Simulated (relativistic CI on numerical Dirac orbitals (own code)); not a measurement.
**Energy levels of Lr LXXXII**

Method of calculation: Dirac-Coulomb-Breit CI, orbitals from a KLI potential per configuration, QED by a radiative potential, unscaled Slater integrals (own radial code, finite nucleus).

Configuration list (outside the closed core [Ne]): 3s²3p⁶3d⁴, 3s²3p⁵3d⁵, 3s²3p⁴3d⁶, 3s3p⁶3d⁵, 3p⁶3d⁶, 3s3p⁵3d⁶, 3s²3p⁶3d³4s, 3s²3p⁶3d³4p, 3s²3p⁶3d³4d, 3s²3p⁵3d⁴4s, 3s²3p⁶3d³4f, 3s²3p⁶3d²4s², 3s²3p⁶3d²4s4p, 3s²3p⁶3d²4s4d, 3s3p⁶3d⁴4s, 3s²3p⁶3d³5s. Levels of other configurations are missing.

The lowest level is 3s²3p⁶3d⁴ ³P0, with 62 % of that term; Hund's rules for 3s²3p⁶3d⁴ give ⁵D with J = 0, of which the calculation keeps J, while another term leads.

```csv
No.,Configuration,Term,J,E (10³ cm⁻¹),%,Next component (%),Lifetime (s)
1,3s²3p⁶3d⁴,³P,0,0.0,62,21 ⁵D,
2,3s²3p⁶3d⁴,⁵D,1,2655.8,51,49 ³P,2.44e-09
3,3s²3p⁶3d⁴,¹G,4,2779.9,28,27 ³F,
4,3s²3p⁶3d⁴,¹D,2,2853.6,22,21 ³D,2.81e-06
5,3s²3p⁶3d⁴,³F,3,2888.7,33,20 ³G,1.22e-04
6,3s²3p⁶3d⁴,⁵D,2,5404.0,63,15 ³P,1.53e-09
7,3s²3p⁶3d⁴,⁵D,0,5419.5,68,26 ¹S,1.21e-09
8,3s²3p⁶3d⁴,³H,4,5437.0,41,30 ⁵D,2.43e-09
9,3s²3p⁶3d⁴,⁵D,3,5474.2,46,24 ³G,2.46e-09
10,3s²3p⁶3d⁴,³H,5,5489.3,65,35 ³G,5.32e-09
11,3s²3p⁶3d⁴,¹I,6,5510.4,58,42 ³H,1.32e-05
12,3s²3p⁶3d⁴,³D,1,5595.3,48,36 ³P,2.88e-09
13,3s²3p⁶3d⁴,³F,3,5601.0,44,27 ³G,4.12e-09
14,3s²3p⁶3d⁴,³G,4,5608.2,48,43 ¹G,1.47e-08
15,3s²3p⁶3d⁴,³F,2,5644.9,34,29 ³P,8.73e-09
16,3s²3p⁶3d⁴,³F,2,5808.8,57,26 ³P,2.84e-09
17,3s²3p⁶3d⁴,³F,4,5871.4,64,31 ¹G,1.01e-08
18,3s²3p⁶3d⁴,¹D,2,6060.0,57,22 ³P,7.24e-08
19,3s²3p⁶3d⁴,¹S,0,6298.9,63,36 ³P,2.00e-08
20,3p⁵3d⁵(2D),³F°,4,6535.9,31,24 ⁵D°,2.10e-11
21,3p⁵3d⁵(2D),³P°,2,6607.9,24,19 ³D°,1.98e-11
22,3p⁵3d⁵(2D),³D°,3,6734.2,30,16 ⁵P°,1.93e-11
23,3p⁵3d⁵(2F),³D°,1,7104.6,33,21 ³P°,1.54e-13
24,3s²3p⁶3d⁴,⁵D,4,8199.0,45,24 ³H,1.33e-09
25,3s²3p⁶3d⁴,⁵D,3,8218.6,41,37 ³F,1.21e-09
26,3s²3p⁶3d⁴,³H,6,8274.5,58,42 ¹I,2.99e-09
27,3s²3p⁶3d⁴,³G,5,8282.6,65,35 ³H,2.39e-09
28,3s²3p⁶3d⁴,³D,1,8288.2,39,31 ³P,1.04e-09
29,3s²3p⁶3d⁴,³F,2,8398.9,45,34 ³P,1.65e-09
30,3s²3p⁶3d⁴,³D,3,8416.4,37,28 ¹F,2.19e-09
```

Energies count from the lowest computed level; ° marks odd parity; lifetimes are radiative, by E1, M1, E2, M2 decay to levels of this space only; some are left blank where a channel outside the calculation adds to the decay or the decay crosses a small, uncertain gap. Percentages are summed over parent terms; the parents shown are those of the largest component, closed shells are left out there.

The mean weight of the leading LS term, summed over parents, in these 30 levels is 47 %, and that of the leading jj configuration (from the same eigenvectors) 100 %, so jj coupling describes them better and the LS labels are nominal.

At this charge energies of transitions that change n are usually good to better than 1 %, and those within a shell (Δn = 0) to a few per cent.

LS names give the leading component of a level, which can be under half, so a name can repeat, a term be missing and a line seem to break the LS rules.

Cost: the run behind this took 2 s of wall time on one thread (processor not recorded).
